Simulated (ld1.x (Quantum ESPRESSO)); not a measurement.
**Reading a pseudo-wave (At)**

Columns: radius, all-electron u(r) and pseudo u(r) of the 5d shell (level -39.73 eV) of astatine in the configuration [Kr] 4d10 4f14 5s2 5p6 5d10 6s2 6p5; LDA (PZ), scalar-relativistic, PAW scheme, ld1.x (Quantum ESPRESSO) 7.5.

```json
{"r (bohr)": "0.100", "all-electron": "0.3874", "pseudo": "0.0025"}
{"r (bohr)": "0.200", "all-electron": "-0.1835", "pseudo": "0.0193"}
{"r (bohr)": "0.300", "all-electron": "-0.5638", "pseudo": "0.0618"}
{"r (bohr)": "0.400", "all-electron": "-0.3810", "pseudo": "0.1360"}
{"r (bohr)": "0.500", "all-electron": "0.0458", "pseudo": "0.2410"}
{"r (bohr)": "0.600", "all-electron": "0.4683", "pseudo": "0.3696"}
{"r (bohr)": "0.700", "all-electron": "0.7843", "pseudo": "0.5089"}
{"r (bohr)": "0.800", "all-electron": "0.9766", "pseudo": "0.6434"}
{"r (bohr)": "0.900", "all-electron": "1.0641", "pseudo": "0.7575"}
{"r (bohr)": "1.000", "all-electron": "1.0745", "pseudo": "0.8383"}
{"r (bohr)": "1.100", "all-electron": "1.0343", "pseudo": "0.8788"}
{"r (bohr)": "1.200", "all-electron": "0.9636", "pseudo": "0.8773"}
{"r (bohr)": "1.300", "all-electron": "0.8775", "pseudo": "0.8391"}
{"r (bohr)": "1.400", "all-electron": "0.7858", "pseudo": "0.7738"}
{"r (bohr)": "1.500", "all-electron": "0.6950", "pseudo": "0.6933"}
{"r (bohr)": "1.600", "all-electron": "0.6089", "pseudo": "0.6092"}
{"r (bohr)": "1.700", "all-electron": "0.5296", "pseudo": "0.5296"}
{"r (bohr)": "1.800", "all-electron": "0.4580", "pseudo": "0.4580"}
{"r (bohr)": "1.900", "all-electron": "0.3942", "pseudo": "0.3942"}
{"r (bohr)": "2.000", "all-electron": "0.3381", "pseudo": "0.3381"}
{"r (bohr)": "2.100", "all-electron": "0.2891", "pseudo": "0.2891"}
{"r (bohr)": "2.200", "all-electron": "0.2467", "pseudo": "0.2467"}
{"r (bohr)": "2.300", "all-electron": "0.2100", "pseudo": "0.2100"}
{"r (bohr)": "2.400", "all-electron": "0.1785", "pseudo": "0.1785"}
{"r (bohr)": "2.500", "all-electron": "0.1515", "pseudo": "0.1515"}
{"r (bohr)": "2.600", "all-electron": "0.1285", "pseudo": "0.1285"}
```

Task: How many radial nodes do the two functions have?

Result: The all-electron 5d function has n − l − 1 = 2; the pseudo-wave has 0, since the states of the same l below it are removed with the core.

Task: At about which radius was the pseudo-wave matched?

Result: 1.75 bohr. The columns agree to 0.0005 from 1.60 bohr on; several derivatives are matched, so the curves merge somewhat inside the radius.

Task: Is the pseudo-wave norm-conserving?

Result: No, it belongs to a PAW set: the norm inside the radius is not constrained, and the difference is carried by the augmentation charge.

Cost: the calculation behind this needed 1.8 s of wall time on one thread (processor not recorded).
